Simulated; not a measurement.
Reactions of C₃H₉NSi (`CC(=N)C[SiH3]`).

Calculated with an electronic-structure code (gas phase, PBE0-D4/def2-TZVP geometries, no zero-point term in ΔE). CCSD(T)/CBS adds triple-zeta CCSD(T) − MP2 to the extrapolated MP2 energy (def2 sets, frozen cores). This one scheme is used for every species. DFT in def2-TZVPP. Elements past krypton have def2 core potentials. For Br, Ge, Mg, Sn outer-core shells are correlated without core-valence functions, which leaves a few kJ/mol of doubt a bond. Scalar relativity is left out up to krypton. One conformer a species, not always the lowest.

```csv
reaction,PBE-D4 (kJ/mol),ωB97M-V (kJ/mol),PBE0-D4 (kJ/mol),MP2/CBS(def2) (kJ/mol)
`CC(=N)C[SiH3]` + ethylene → `C=CC[SiH3]` + `CC=N`,11,14,12,15
`CC(=N)C[SiH3]` + `[GeH3][SiH2][GeH2][GeH3]` → `[SiH3][GeH2][GeH2][SiH2][GeH3]` + `CC(C)=N`,-36,-26,-35,-28
`CC(=N)C[SiH3]` + `[SH][SnH]([Cl])[Cl]` → `C[S][SnH]([Cl])[Cl]` + `N=CC[SiH3]`,27,32,31,29
`CC(=N)C[SiH3]` + `O[BH][AlH2]` → `[AlH2][BH]O[SiH3]` + `CC(C)=N`,-70,-82,-74,-84
`CC(=N)C[SiH3]` + HBr → `CC(=N)CBr` + SiH₄,50,53,53,51
`CC(=N)C[SiH3]` + `[OH][Sn][Cl]` → `[SiH3][O][Sn][Cl]` + `CC(C)=N`,-100,-115,-107,-117
`CC(=N)C[SiH3]` + HCl → `[SiH3]Cl` + `CC(C)=N`,-91,-97,-94,-98
`CC(=N)C[SiH3]` + H–F → `FC[SiH3]` + `CC=N`,89,89,95,116
`CC(=N)C[SiH3]` + `[CH3][Al]([F])[SH]` → `[CH3][Al]([F])[S][SiH3]` + `CC(C)=N`,-64,-63,-66,-68
`CC(=N)C[SiH3]` + `[CH3][Mg][OH]` → `C[O][Mg][CH3]` + `N=CC[SiH3]`,78,82,81,92
```

(1) Give the CCSD(T)/CBS values in the same order. (Estimate.)

Largest T1 diagnostic: 0.017, for `[OH][Sn][Cl]`.

Answers

(1) The calculation gave: 14, -30, 30, -85, 50, -116, -96, 101, -65, 83 kJ/mol.

Wall times of runs on species here (2 to 17 atoms): PBE-D4/def2-TZVPP single point (25 runs), 0.2 to 7 s each on 2 to 4 threads, plus one NVIDIA H100 GPU for 2 of the runs; PBE0-D4/def2-TZVP vibrational analysis (20 runs), 1.2 s to 5.2 min each on 2 to 4 threads, plus one NVIDIA H100 GPU for 2 of the runs. They ran on various AMD EPYC, Arm Neoverse and Intel Xeon processors (where recorded). Some hosts and some GPUs were shared, and the program was a development build.
